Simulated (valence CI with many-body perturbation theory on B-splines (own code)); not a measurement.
# E1 line list for Sg100+

Calculated by relativistic CI+MBPT: four valence electrons over a frozen Dirac-Fock core [He], radial functions for each j: 11 s, 11 p, 10 d, 8 f, 5 g, 2 h, with the one-electron correlation potential Σ1, the two-electron term Σ2, the three-electron term Σ3, Breit, model QED; selected CI, second order for the rest, scaled by the run's own slope (own B-spline code, finite nucleus).

No measured spectrum was set against this ion. As an estimate, large intervals hold to a few tenths of a per cent, small ones and those within an open d or f shell to about a per cent. Among the levels kept, up to 1400 cm⁻¹ of a level comes from second order outside the variational space, and about a tenth of that is noise between levels of different J, which matters for small intervals.

Lines 151 to 200 of 600 in falling wavelength, among levels below 2814.7 Ry, chosen from the strongest by gf and those to the six lowest levels. Wavelengths and rates use the calculated energies. Electric multipoles are in the length gauge, E1 and E2 with the static RPA response of the core. Weak lines are less certain than strong ones. Lines between different terms over intervals too small for the method are left out, as are lines whose strength nearly cancels. The highest levels of a list are the least certain.

Levels are named by their leading jj configuration (3d3/2^4 stands for four electrons in 3d with j = 3/2), which in mixed levels can hold well under half, so a name can repeat and another be missing. Letters in brackets count levels of one name in rising energy.

```
λ vac (Å)                           Upper                           Lower   A (s⁻¹)  S (a.u.)
    4.731  (2s 2p1/2 2p3/2 3d3/2) J=2 [d]  (2s 2p1/2 2p3/2 3p1/2) J=1 [b]  6.86e+12  1.79e-03
    4.730  (2s 2p1/2 2p3/2 3d3/2) J=1 [d]  (2s 2p1/2 2p3/2 3p1/2) J=1 [b]  1.77e+13  2.77e-03
    4.729  (2s 2p1/2 2p3/2 3p3/2) J=2 [d]     (2s 2p1/2 2p3/2 3s) J=1 [c]  4.12e+12  1.08e-03
    4.729  (2s 2p1/2 2p3/2 3p3/2) J=2 [a]         (2s 2p1/2 2p3/2 3s) J=3  3.19e+12  8.32e-04
    4.729  (2s 2p1/2 2p3/2 3d3/2) J=2 [d]  (2s 2p1/2 2p3/2 3p1/2) J=2 [c]  1.09e+13  2.86e-03
    4.728  (2s 2p1/2 2p3/2 3d3/2) J=1 [d]  (2s 2p1/2 2p3/2 3p1/2) J=2 [c]  8.30e+12  1.30e-03
    4.723  (2s 2p1/2 2p3/2 3p3/2) J=2 [d]     (2s 2p1/2 2p3/2 3s) J=2 [c]  2.81e+13  7.29e-03
    4.716  (2s 2p1/2 2p3/2 3p3/2) J=1 [c]     (2s 2p1/2 2p3/2 3s) J=1 [c]  3.03e+13  4.71e-03
    4.711  (2s 2p1/2 2p3/2 3d5/2) J=1 [b]          (2p1/2^2 2p3/2 3s) J=1  5.35e+12  8.28e-04
    4.711  (2s 2p1/2 2p3/2 3p3/2) J=2 [b]     (2s 2p1/2 2p3/2 3s) J=1 [a]  6.53e+12  1.69e-03
    4.709          (2s^2 2p1/2 3p3/2) J=2             (2s^2 2p1/2 3s) J=1  7.61e+13  1.96e-02
    4.709  (2s 2p1/2 2p3/2 3p3/2) J=1 [c]     (2s 2p1/2 2p3/2 3s) J=2 [c]  4.31e+12  6.66e-04
    4.707       (2p1/2^2 2p3/2 3p3/2) J=2          (2p1/2^2 2p3/2 3s) J=1  3.21e+13  8.25e-03
    4.707  (2s 2p1/2 2p3/2 3d3/2) J=0 [b]  (2s 2p1/2 2p3/2 3p1/2) J=1 [b]  1.97e+13  1.01e-03
    4.707  (2s 2p1/2 2p3/2 3d3/2) J=3 [c]  (2s 2p1/2 2p3/2 3p1/2) J=2 [b]  1.92e+12  6.93e-04
    4.707  (2s 2p1/2 2p3/2 3p3/2) J=0 [a]     (2s 2p1/2 2p3/2 3s) J=1 [a]  6.20e+13  3.19e-03
    4.704          (2s^2 2p1/2 3p3/2) J=1             (2s^2 2p1/2 3s) J=1  2.59e+13  3.99e-03
    4.704  (2s 2p1/2 2p3/2 3p3/2) J=1 [a]     (2s 2p1/2 2p3/2 3s) J=2 [a]  1.37e+13  2.12e-03
    4.704          (2s 2p1/2^2 3p3/2) J=2             (2s 2p1/2^2 3s) J=1  7.55e+13  1.94e-02
    4.700          (2s^2 2p1/2 3p3/2) J=1             (2s^2 2p1/2 3s) J=0  5.14e+13  7.90e-03
    4.698  (2s 2p1/2 2p3/2 3p3/2) J=1 [d]     (2s 2p1/2 2p3/2 3s) J=2 [c]  4.58e+12  7.03e-04
    4.691  (2s 2p1/2 2p3/2 3d3/2) J=2 [b]  (2s 2p1/2 2p3/2 3p1/2) J=2 [a]  5.76e+12  1.47e-03
    4.688  (2s 2p1/2 2p3/2 3p3/2) J=0 [b]     (2s 2p1/2 2p3/2 3s) J=1 [b]  6.04e+13  3.07e-03
    4.687  (2s 2p1/2 2p3/2 3p3/2) J=2 [d]     (2s 2p1/2 2p3/2 3s) J=1 [b]  4.29e+13  1.09e-02
    4.683  (2s 2p1/2 2p3/2 3p3/2) J=2 [b]         (2s 2p1/2 2p3/2 3s) J=3  1.40e+13  3.54e-03
    4.681  (2s 2p1/2 2p3/2 3p3/2) J=1 [c]         (2s 2p1/2 2p3/2 3s) J=0  3.66e+13  5.57e-03
    4.678       (2p1/2^2 2p3/2 3p3/2) J=2          (2p1/2^2 2p3/2 3s) J=2  3.23e+13  8.17e-03
    4.677          (2s^2 2p3/2 3p3/2) J=2             (2s^2 2p3/2 3s) J=1  3.94e+13  9.95e-03
    4.676          (2s 2p1/2^2 3p3/2) J=1             (2s 2p1/2^2 3s) J=1  2.64e+13  4.00e-03
    4.674  (2s 2p1/2 2p3/2 3p3/2) J=1 [c]     (2s 2p1/2 2p3/2 3s) J=1 [b]  5.03e+12  7.61e-04
    4.670  (2s 2p1/2 2p3/2 3p3/2) J=1 [d]         (2s 2p1/2 2p3/2 3s) J=0  1.14e+13  1.72e-03
    4.664  (2s 2p1/2 2p3/2 3p3/2) J=2 [a]     (2s 2p1/2 2p3/2 3s) J=2 [a]  2.45e+13  6.13e-03
    4.663  (2s 2p1/2 2p3/2 3p3/2) J=1 [d]     (2s 2p1/2 2p3/2 3s) J=1 [b]  4.96e+13  7.45e-03
    4.660  (2s 2p1/2 2p3/2 3d3/2) J=1 [b]  (2s 2p1/2 2p3/2 3p1/2) J=2 [a]  1.22e+13  1.83e-03
    4.653  (2s 2p1/2 2p3/2 3p3/2) J=3 [b]         (2s 2p1/2 2p3/2 3s) J=3  4.28e+13  1.49e-02
    4.649          (2s^2 2p3/2 3p3/2) J=2             (2s^2 2p3/2 3s) J=2  3.94e+13  9.77e-03
    4.619  (2s 2p1/2 2p3/2 3p3/2) J=2 [b]     (2s 2p1/2 2p3/2 3s) J=2 [a]  1.56e+13  3.81e-03
    4.617       (2p1/2^2 2p3/2 3p3/2) J=0          (2p1/2^2 2p3/2 3s) J=1  6.83e+13  3.32e-03
    4.594          (2s^2 2p3/2 3p3/2) J=0             (2s^2 2p3/2 3s) J=1  8.28e+13  3.96e-03
    4.564  (2s 2p1/2 2p3/2 3p3/2) J=3 [c]     (2s 2p1/2 2p3/2 3s) J=2 [b]  9.74e+12  3.20e-03
    4.498  (2s 2p1/2 2p3/2 3p3/2) J=2 [c]     (2s 2p1/2 2p3/2 3s) J=1 [a]  5.16e+12  1.16e-03
    4.491  (2s 2p1/2 2p3/2 3p3/2) J=1 [d]     (2s 2p1/2 2p3/2 3s) J=2 [b]  1.26e+13  1.69e-03
    2.049          (2s^2 2p1/2 4p1/2) J=1          (2s^2 2p1/2 3d3/2) J=1  2.70e+13  3.44e-04
    2.042          (2s 2p1/2^2 4p1/2) J=1          (2s 2p1/2^2 3d3/2) J=2  1.32e+14  1.66e-03
    2.041          (2s 2p1/2^2 4p1/2) J=0          (2s 2p1/2^2 3d3/2) J=1  1.60e+14  6.73e-04
    2.041          (2s 2p1/2^2 4p1/2) J=1          (2s 2p1/2^2 3d3/2) J=1  2.68e+13  3.38e-04
    2.040          (2s^2 2p1/2 4p1/2) J=1          (2s^2 2p1/2 3d3/2) J=2  1.31e+14  1.65e-03
    2.039          (2s^2 2p1/2 4p1/2) J=0          (2s^2 2p1/2 3d3/2) J=1  1.55e+14  6.47e-04
    2.032             (2s 2p1/2^2 4s) J=1          (2s 2p1/2^2 3p3/2) J=1  7.08e+13  8.80e-04
    2.027             (2s 2p1/2^2 4s) J=1          (2s 2p1/2^2 3p3/2) J=2  3.50e+14  4.32e-03
```

Time and hardware: the run behind this needed 2.3 min of wall time on one thread of Intel Xeon Platinum 8259CL (Skylake/Cascade Lake). The host was shared with other jobs.
